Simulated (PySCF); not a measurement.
## Electrostatic potential from atomic charges

Species: `[SiH3]COc1ccccc1S`. Coordinates (GFN2-xTB, Å) and charges (e) from the PBE0/pcSseg-1 density (PySCF):

```csv
atom,x,y,z,Mulliken,IAO,Hirshfeld,ESP-fitted
Si1,-3.164,0.710,1.340,+0.5195,+0.6244,+0.3242,+0.4037
C2,-1.540,-0.269,1.110,-0.2561,-0.3306,-0.0780,-0.1391
O3,-0.861,0.437,0.086,-0.5501,-0.3392,-0.0918,-0.3868
C4,0.363,-0.001,-0.338,+0.3797,+0.1807,+0.0627,+0.6866
C5,1.020,-1.113,0.166,-0.1392,-0.2097,-0.0759,-0.5105
C6,2.262,-1.482,-0.328,-0.0653,-0.1547,-0.0566,+0.0752
C7,2.864,-0.745,-1.329,-0.0728,-0.1645,-0.0592,-0.4405
C8,2.219,0.367,-1.841,+0.0101,-0.1586,-0.0604,+0.1237
C9,0.979,0.743,-1.355,-0.4249,-0.1227,-0.0328,-0.4246
S10,0.190,2.171,-2.038,+0.0055,-0.0034,-0.0461,-0.2249
H11,-3.941,0.051,2.390,-0.0872,-0.1187,-0.0723,-0.1049
H12,-2.806,2.076,1.716,-0.0681,-0.1089,-0.0697,-0.0825
H13,-3.871,0.697,0.062,-0.0682,-0.1090,-0.0697,-0.0825
H14,-0.933,-0.291,2.022,+0.1434,+0.1406,+0.0421,+0.1039
H15,-1.717,-1.306,0.805,+0.1434,+0.1405,+0.0421,+0.1046
H16,0.567,-1.702,0.949,+0.0962,+0.1514,+0.0438,+0.1816
H17,2.754,-2.352,0.081,+0.0864,+0.1543,+0.0500,+0.1198
H18,3.830,-1.031,-1.714,+0.0903,+0.1550,+0.0507,+0.1898
H19,2.671,0.957,-2.624,+0.0838,+0.1586,+0.0504,+0.1668
H20,-0.893,2.091,-1.274,+0.1737,+0.1144,+0.0464,+0.2406
```

Points outside the species (Å): A (1.2, -6.7, 3.3); B (3.6, -5.7, -1.3); C (-5.6, 1.3, -3.7); D (-2.4, 4.9, -0.4); E (-2.0, 0.0, -5.5).

Task: Find the potential V = 14.3996 V·Å × Σ q/r of each set of charges at these points.

Result: In volts:

```json
{"point": "A", "nearest atom": "H16", "distance (Å)": "5.56", "Mulliken": "+0.077", "IAO": "+0.052", "Hirshfeld": "+0.029", "ESP-fitted": "+0.109"}
{"point": "B", "nearest atom": "H17", "distance (Å)": "3.72", "Mulliken": "+0.024", "IAO": "-0.010", "Hirshfeld": "-0.023", "ESP-fitted": "+0.050"}
{"point": "C", "nearest atom": "H13", "distance (Å)": "4.18", "Mulliken": "-0.022", "IAO": "-0.010", "Hirshfeld": "+0.008", "ESP-fitted": "-0.029"}
{"point": "D", "nearest atom": "H20", "distance (Å)": "3.31", "Mulliken": "0.000", "IAO": "+0.022", "Hirshfeld": "+0.012", "ESP-fitted": "-0.008"}
{"point": "E", "nearest atom": "S10", "distance (Å)": "4.64", "Mulliken": "-0.241", "IAO": "-0.183", "Hirshfeld": "-0.084", "ESP-fitted": "-0.209"}
```

Task: How far are the other sets from the ESP-fitted one at these points?

Result: Root-mean-square difference: Mulliken 0.024 V, IAO 0.042 V, Hirshfeld 0.076 V. The ESP scheme is a least-squares fit of atom-centred charges to the potential on four shells outside the van der Waals surface, with the total charge fixed.

Task: What energy would a point charge of -1 e have at E in the field of the ESP charges, leaving out polarisation?

Result: +0.209 eV = +20.1 kJ/mol, a repulsion.

Isolated species at its GFN2-xTB geometry (one conformer only).

Conformer computed: `[SiH3:1][CH2:2][O:3][c:4]1[cH:5][cH:6][cH:7][cH:8][c:9]1[SH:10]`: Si1–C2–O3–C4 180°, C2–O3–C4–C5 0°, H–S10–C9–C8 180°.

Run time: the PBE0/pcSseg-1 NMR shielding run behind this (20 atoms in its input) took 94 s on one thread of Arm Neoverse N1, with a peak memory of 1.1 GiB. The host was shared with other jobs, which can slow a run.
